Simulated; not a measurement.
Compare A (`BSCO`) with its isomer B (`CSBO`).

Program: an electronic-structure code. Geometries: PBE0-D4/def2-TZVP. ΔE: electronic, gas phase. CBS: MP2 limit from def2 TZ/QZ plus the TZ coupled-cluster correction, frozen cores. DFT in def2-TZVPP. One conformer a species, not always the lowest.

(1) Which isomer does CCSD(T)/CBS put lower? Give the gap. (Best estimate.)

(2) Give E(B) − E(A) in kJ/mol with HF/def2-TZVPP, LDA (SPW92), CCSD/def2-TZVPP, CCSD(T)/def2-TZVPP, ωB97M-V, BLYP-D4, PBE0-D4. (Best estimate.)

(3) Does the order hold for the free energy at 298.15 K (harmonic terms from PBE0-D4)? (An estimate is asked.)

Largest T1 diagnostic: 0.014.

Results:

(1) The calculation gave: B, by 195.3 kJ/mol.

(2) The calculation gave: HF/def2-TZVPP -199.0, LDA (SPW92) -191.1, CCSD/def2-TZVPP -196.3, CCSD(T)/def2-TZVPP -194.7, ωB97M-V -195.9, BLYP-D4 -188.2, PBE0-D4 -192.4. None reverses the order clearly.

(3) The calculation gave: Yes: G(B) − G(A) = -192.6 kJ/mol, for one conformer each. Modes under 60 cm⁻¹, often nearly free rotors, make the harmonic entropy too high.

From PBE to PBE0 (25 % exact exchange), in def2-TZVPP and without D4, E(B) − E(A) moves by −5.0 kJ/mol. Leaving LDA and LC-ωPBE aside and taking each functional with its dispersion term where it has one, the values, not all of them listed here, spread over 14.0 kJ/mol, from B97M-V to revPBE-D4. LDA lies −3.2 kJ/mol from PBE without D4.

Wall times of runs on species here (9 atoms): revPBE-D4/def2-TZVPP single point (2 runs), 1.8 to 2.2 s each; PBE-D4/def2-TZVPP single point (2 runs), 2.3 to 2.9 s each; wB97M-V/def2-TZVPP single point (2 runs), 10 to 12 s each; PBE0-D4/def2-TZVP vibrational analysis (2 runs), 1.7 to 2 min each. They ran on 2 threads of Arm Neoverse V1 or Arm Neoverse V2. The hosts were shared, and the program was a development build.
